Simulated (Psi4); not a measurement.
The Psi4 input:
```
memory 2 GB

molecule {
0 1
C    -0.00000000   -0.00000000   -0.58034761
C     0.00000000    0.00000000    0.58034761
}

set {
  basis sto-3g
}

energy('pbe')
print_variables()
```

Question: What does this run give for the number of basis functions, nuclear repulsion energy, dipole moment, total energy?

Answer: 
The number of basis functions comes out as 10 and the nuclear repulsion energy comes out as 16.4129 Eh. The dipole moment is 0.00 D and the total energy is -74.8186 Eh.
